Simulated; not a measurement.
# Isomers

Structures of CH$_{2}$BOSi, doublet, relaxed at PBE0-D4/def2-TZVP (vibrations not checked; lower isomers may exist, and structures with a doubtful reference or unclear bonds are left out). Computed with an electronic-structure code (basis: def2-TZVPP); correlated methods freeze the cores; orbitals are unrestricted. B3LYP uses VWN-RPA correlation.

Task: Rank them by CCSD(T) energy, lowest first, and give each one's height above the lowest. Links in brackets join atoms within 1.22 times the sum of their covalent radii (1.1 for two metals). (An estimate is asked for; the value comes from the calculation.)
A.
CH₂BOSi ([OH][B]1[CH][Si]1)
```
6
angstrom
B 0.3151 0.4339 -0.1104
O 1.5788 0.7426 -0.4115
C -0.8133 0.0786 0.7574
Si -1.5918 0.1215 -0.8035
H 2.1900 0.7740 0.3310
H -0.8835 -0.0777 1.8288
```
B.
CH₂BOSi ([BH2][C][Si][O])
```
6
angstrom
B 1.8619 0.7094 -0.7352
C 0.5428 0.2705 -0.3417
Si -0.9780 -0.2320 0.1116
O -2.3564 -0.6877 0.5221
H 2.4662 0.1181 -1.5875
H 2.3610 1.6680 -0.2121
```
C.
CH₂BOSi ([O]1[BH]2[Si][CH]12)
```
6
angstrom
B 0.4386 -0.2240 -0.6922
O 0.9169 0.6389 0.2639
C -0.4080 0.3515 0.6836
Si -1.5367 0.3985 -0.7245
H 1.0335 -1.1061 -1.2229
H -0.4443 -0.0588 1.6920
```
D.
CH₂BOSi ([BH][C][Si][OH])
```
6
angstrom
B 1.7065 0.3689 -0.7954
C 0.6034 0.1244 -0.0328
Si -1.0339 -0.1987 -0.3453
O -2.1504 -0.4597 0.8181
H 2.7071 0.5875 -1.3717
H -1.8328 -0.4225 1.7271
```

Result: By the calculation: A (0.00 kcal/mol), D (24.27 kcal/mol), C (29.33 kcal/mol), B (46.39 kcal/mol). Heights count from the lowest.

Task: Do PBE-D4, r2SCAN-D4, PBE0-D4, B3LYP-D4, wB97M-V, HF, MP2 give the same order? (A judgement: the text doesn't fix the answer.)

Result: Computed: Lowest first: PBE-D4 A < C < D < B. The others agree with CCSD(T).

The T1 diagnostic stays at or below 0.033. ⟨S²⟩ of the unrestricted Hartree–Fock references: 0.76 to 0.88 (a pure state has 0.75). The unrestricted reference is spin-contaminated, which hurts MP2 most.

For scale, one of the runs: CCSD(T)/def2-TZVPP, 163 basis functions, launched by `dft run in.yaml --threads 2 --pin off --events-out ev --progress --plain --max-ram 4352MiB`. The run took 2.4 min on 2 CPU threads of an Intel Xeon (shared host), with 3 GiB of host memory at its peak.
